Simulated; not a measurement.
# Molecular dynamics of H$_{8}$C$_{2}$O

Input file:

```yaml
crystal:
  lattice:
    - [6.640341, 0.0, 0.0]
    - [0.0, 6.640341, 0.0]
    - [0.0, 0.0, 6.640341]
  atoms:
    - { symbol: C, position: [0.47038538, 0.65001666, 0.16881701] }
    - { symbol: C, position: [0.32416584, 0.55194648, 0.05097224] }
    - { symbol: H, position: [0.40195289, 0.79045917, 0.24192751] }
    - { symbol: H, position: [0.52389963, 0.54143859, 0.32876238] }
    - { symbol: H, position: [0.61859756, 0.65974612, 0.08947692] }
    - { symbol: H, position: [0.40287707, 0.39377959, 0.00306285] }
    - { symbol: H, position: [0.17194409, 0.4830567, 0.0937227] }
    - { symbol: H, position: [0.27195687, 0.65487737, -0.08111842] }
    - { symbol: C, position: [0.40073453, 0.25338729, 0.47889003] }
    - { symbol: C, position: [0.62629494, 0.26535345, 0.58531064] }
    - { symbol: H, position: [0.35040191, 0.2512286, 0.32276234] }
    - { symbol: H, position: [0.4011372, 0.09148493, 0.4886215] }
    - { symbol: H, position: [0.30356704, 0.30155384, 0.57946555] }
    - { symbol: H, position: [0.76720675, 0.32529537, 0.54695191] }
    - { symbol: H, position: [0.58993418, 0.38348822, 0.71969349] }
    - { symbol: H, position: [0.60635601, 0.11714065, 0.65683767] }
    - { symbol: C, position: [0.95962626, 0.85164916, 0.49870672] }
    - { symbol: C, position: [0.83685825, 0.71243279, 0.36140744] }
    - { symbol: H, position: [0.95175274, 0.85915659, 0.6534161] }
    - { symbol: H, position: [1.09385516, 0.76232739, 0.48115343] }
    - { symbol: H, position: [1.01281763, 0.98423725, 0.38862595] }
    - { symbol: H, position: [0.95692196, 0.68616787, 0.25211625] }
    - { symbol: H, position: [0.85416718, 0.56733873, 0.46025148] }
    - { symbol: H, position: [0.67854529, 0.78569962, 0.38362034] }
    - { symbol: O, position: [0.99925753, 0.35425112, 0.87641088] }
    - { symbol: H, position: [0.96211933, 0.45456844, 0.76523744] }
    - { symbol: H, position: [1.01526681, 0.46052544, 0.98937982] }
    - { symbol: O, position: [0.67068564, 0.07160677, -0.05111378] }
    - { symbol: H, position: [0.66312594, 0.21043129, 0.01913985] }
    - { symbol: H, position: [0.82202828, 0.10011409, -0.06822274] }
    - { symbol: O, position: [0.22898468, -0.0116904, 0.96462418] }
    - { symbol: H, position: [0.23015742, 0.06412941, 0.84696221] }
    - { symbol: H, position: [0.38624243, -0.00363953, 0.99045859] }
basis:
  ecutwfc: 420.0
kpoints:
  mp_grid: { grid: [1, 1, 1] }
hamiltonian:
  xc: pbesol
scf:
  occupations: { method: fermi_dirac, width: 0.02 }
  lower_state_search: "off"
md:
  timestep: 2.2
  n_steps: 200
  ensemble: nve
  temperature: 1500.0
  initial_velocities: maxwell_boltzmann
  seed: 348591
```

Command:

```bash
$ dft run input.yaml --threads 1 --pin off --max-ram 3072MiB --backend cpu --events-out ev --progress --plain --runs-dir out
```

It goes on from the last frame of an earlier run, with new velocities.

Output, in part (one step line in 2):

```
md step     0: t =     0.00 fs  T =  1500.0 K  F+E_penalty+E_count = -3536.08622659 eV  E_kin = 6.204480 eV  conserved = -3529.88174664 eV  (9 SCF iters)
md step     2: t =     4.40 fs  T =  1952.3 K  F+E_penalty+E_count = -3536.36733298 eV  E_kin = 8.075190 eV  conserved = -3528.29214308 eV  (10 SCF iters)
md step     4: t =     8.80 fs  T =  1849.0 K  F+E_penalty+E_count = -3534.47399201 eV  E_kin = 7.647906 eV  conserved = -3526.82608552 eV  (10 SCF iters)
md step     6: t =    13.20 fs  T =  3983.7 K  F+E_penalty+E_count = -3534.93300387 eV  E_kin = 16.477848 eV  conserved = -3518.45515600 eV  (12 SCF iters)
md step     8: t =    17.60 fs  T = 11581.5 K  F+E_penalty+E_count = -3521.45063258 eV  E_kin = 47.904920 eV  conserved = -3473.54571274 eV  (19 SCF iters)
md step    10: t =    22.00 fs  T = 36914.5 K  F+E_penalty+E_count = -3514.40917273 eV  E_kin = 152.690015 eV  conserved = -3361.71915807 eV  (45 SCF iters)
md step    12: t =    26.40 fs  T = 51803.6 K  F+E_penalty+E_count = -3512.67067914 eV  E_kin = 214.276272 eV  conserved = -3298.39440672 eV  (19 SCF iters)
md step    14: t =    30.80 fs  T = 124164.4 K  F+E_penalty+E_count = -3498.78359043 eV  E_kin = 513.583488 eV  conserved = -2985.20010259 eV  (20 SCF iters)
md step    16: t =    35.20 fs  T = 115665.7 K  F+E_penalty+E_count = -3505.07468400 eV  E_kin = 478.430261 eV  conserved = -3026.64442265 eV  (24 SCF iters)
md step    18: t =    39.60 fs  T = 112096.1 K  F+E_penalty+E_count = -3501.10396784 eV  E_kin = 463.665469 eV  conserved = -3037.43849873 eV  (20 SCF iters)
md step    20: t =    44.00 fs  T = 105417.6 K  F+E_penalty+E_count = -3493.40998133 eV  E_kin = 436.040766 eV  conserved = -3057.36921554 eV  (29 SCF iters)
md step    22: t =    48.40 fs  T = 121146.3 K  F+E_penalty+E_count = -3469.21550928 eV  E_kin = 501.099737 eV  conserved = -2968.11577211 eV  (20 SCF iters)
md step    24: t =    52.80 fs  T = 202230.1 K  F+E_penalty+E_count = -3488.93619823 eV  E_kin = 836.488607 eV  conserved = -2652.44759131 eV  (19 SCF iters)
md step    26: t =    57.20 fs  T = 294307.3 K  F+E_penalty+E_count = -3465.87162933 eV  E_kin = 1217.349265 eV  conserved = -2248.52236393 eV  (26 SCF iters)
md step    28: t =    61.60 fs  T = 9327964.2 K  F+E_penalty+E_count = -3228.05805403 eV  E_kin = 38583.444428 eV  conserved = 35355.38637372 eV  (50 SCF iters)
md step    30: t =    66.00 fs  T = 33682971.3 K  F+E_penalty+E_count = -3466.19605206 eV  E_kin = 139323.546713 eV  conserved = 135857.35066119 eV  (19 SCF iters)
md step    32: t =    70.40 fs  T = 33971919.3 K  F+E_penalty+E_count = -3470.86829052 eV  E_kin = 140518.727905 eV  conserved = 137047.85961458 eV  (28 SCF iters)
md step    34: t =    74.80 fs  T = 33969494.5 K  F+E_penalty+E_count = -3481.84737049 eV  E_kin = 140508.698470 eV  conserved = 137026.85109929 eV  (23 SCF iters)
md step    36: t =    79.20 fs  T = 34049554.2 K  F+E_penalty+E_count = -3468.66968661 eV  E_kin = 140839.850852 eV  conserved = 137371.18116528 eV  (20 SCF iters)
md step    38: t =    83.60 fs  T = 34289290.7 K  F+E_penalty+E_count = -3453.13280424 eV  E_kin = 141831.477832 eV  conserved = 138378.34502801 eV  (18 SCF iters)
md step    40: t =    88.00 fs  T = 40485621.6 K  F+E_penalty+E_count = -3429.68912022 eV  E_kin = 167461.484994 eV  conserved = 164031.79587397 eV  (21 SCF iters)
md step    42: t =    92.40 fs  T = 38239711.7 K  F+E_penalty+E_count = -3442.98643997 eV  E_kin = 158171.682833 eV  conserved = 154728.69639268 eV  (20 SCF iters)
md step    44: t =    96.80 fs  T = 38271419.1 K  F+E_penalty+E_count = -3478.79485625 eV  E_kin = 158302.834781 eV  conserved = 154824.03992521 eV  (24 SCF iters)
md step    46: t =   101.20 fs  T = 38657417.1 K  F+E_penalty+E_count = -3431.09908736 eV  E_kin = 159899.445991 eV  conserved = 156468.34690337 eV  (26 SCF iters)
md step    48: t =   105.60 fs  T = 39453648.5 K  F+E_penalty+E_count = -3424.02725992 eV  E_kin = 163192.914062 eV  conserved = 159768.88680200 eV  (23 SCF iters)
md step    50: t =   110.00 fs  T = 40137999.3 K  F+E_penalty+E_count = -3464.27473427 eV  E_kin = 166023.607926 eV  conserved = 162559.33319208 eV  (19 SCF iters)
md step    52: t =   114.40 fs  T = 40133854.0 K  F+E_penalty+E_count = -3477.58574980 eV  E_kin = 166006.461536 eV  conserved = 162528.87578632 eV  (23 SCF iters)
md step    54: t =   118.80 fs  T = 39984188.1 K  F+E_penalty+E_count = -3436.15485912 eV  E_kin = 165387.395524 eV  conserved = 161951.24066538 eV  (25 SCF iters)
md step    55: t =   121.00 fs  T = 42844124.0 K  F+E_penalty+E_count = -3122.92004479 eV  E_kin = 177217.005616 eV  conserved = 174094.08557156 eV  (25 SCF iters)
```

The calculation hadn't finished when its time ran out. The conserved energy changed by up to 5.4e+06 meV per atom, so the integration failed: the time step of 2.2 fs is too long for the fastest motions that this run met, and the later frames carry no physical meaning.

Mean squared displacements from the first frame to the last, about the centre of mass: C 17272.76 Å², H 341095.73 Å², O 7497.36 Å².

Last frame:

```xyz
33
Lattice="6.6403 0.0000 0.0000 0.0000 6.6403 0.0000 0.0000 0.0000 6.6403" Properties=species:S:1:pos:R:3
C 7.078 4.992 -1.798
C 1.710 7.997 -0.570
H -17.344 28.181 11.221
H 204.827 130.548 131.167
H -34.023 29.197 7.856
H -7.870 -90.308 192.997
H -113.537 -107.132 -84.849
H 182.578 -25.292 -23.235
C -86.385 -160.700 96.217
C -192.912 39.330 -136.628
H 4.903 3.795 1.322
H 2348.211 -193.238 1495.213
H -81.622 -74.536 -35.738
H 48.066 -27.607 104.079
H -2.257 33.323 -52.604
H -29.930 25.062 17.823
C 4.230 -16.468 14.793
C 8.089 5.088 -1.350
H 23.404 -20.215 80.732
H 64.492 -135.778 -43.479
H 34.791 15.886 7.262
H -4.830 2.228 13.331
H 31.795 11.972 -20.437
H 22.104 -191.720 -48.627
O 9.017 0.675 2.181
H 3.704 19.725 15.712
H -118.049 -13.844 -29.250
O 57.320 122.527 -67.534
H 42.410 226.852 -103.321
H -10.461 34.323 147.212
O -0.032 12.550 -3.696
H -29.577 -26.035 120.349
H 48.593 -6.915 -33.520
```

The run took 24 min on 1 thread of Intel(R) Xeon(R) Platinum 8488C (Sapphire Rapids), on a shared host, peak memory 0.44 GiB.
